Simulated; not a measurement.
`C[SiH2][Al]([CH3])[Cl]` + HI → `[CH3][Al]([Cl])[I]` + `C[SiH3]`  (cleavage of the Al–Si bond)

Isolated molecules relaxed with PBE0-D4/def2-TZVP; ΔE leaves out vibrations. CCSD(T)/CBS is the MP2 limit (def2-TZVPP, def2-QZVPP) plus CCSD(T) − MP2 in def2-TZVPP, frozen cores. This one scheme is used for every species. Functionals use def2-TZVPP. B3LYP here is the variant with VWN-RPA as its local correlation; programs differ in this. Elements past krypton have def2 core potentials. For I outer-core shells are correlated without core-valence functions, which leaves a few kJ/mol of doubt a bond. One conformer a species, not always the lowest.

Problem. Is it downhill or uphill in electronic energy at CCSD(T)/CBS, and by how much? (Best estimate.)

Solution. The calculation gave: Downhill: ΔE = -159.7 kJ/mol.

Problem. What do these levels give: B3LYP-D4, HF/def2-TZVPP, CCSD/def2-TZVPP, CCSD(T)/def2-TZVPP, SCS-MP2/def2-QZVPP, HF/CBS(def2)? (An estimate is asked.)

Solution. The calculation gave: B3LYP-D4 -152.1, HF/def2-TZVPP -174.2, CCSD/def2-TZVPP -154.6, CCSD(T)/def2-TZVPP -153.2, SCS-MP2/def2-QZVPP -169.0, HF/CBS(def2) -174.3 kJ/mol.

Largest T1 diagnostic among the species: 0.010.

From PBE to PBE0 (25 % exact exchange), in def2-TZVPP and without D4, ΔE moves by −8.4 kJ/mol. In def2-TZVPP, CCSD(T) changes the Hartree–Fock value by +21.1 kJ/mol (the triples alone add +1.5 kJ/mol) and MP2 changes it by +5.3 kJ/mol.

Wall times of runs on species here (2 to 13 atoms): PBE0-D4/def2-TZVPP single point (4 runs), 0.35 to 3.7 s each on 2 to 4 threads; CCSD(T)/def2-QZVPP single point, 2.6 s on 2 threads; MP2/def2-QZVPP single point (2 runs), 16 to 19 s each on 2 to 4 threads; CCSD(T)/def2-TZVPP single point (4 runs), 0.8 s to 1.8 min each on 2 to 4 threads. They ran on AMD EPYC 9R45 or Arm Neoverse V2 (where recorded). Some hosts were shared, and the program was a development build.
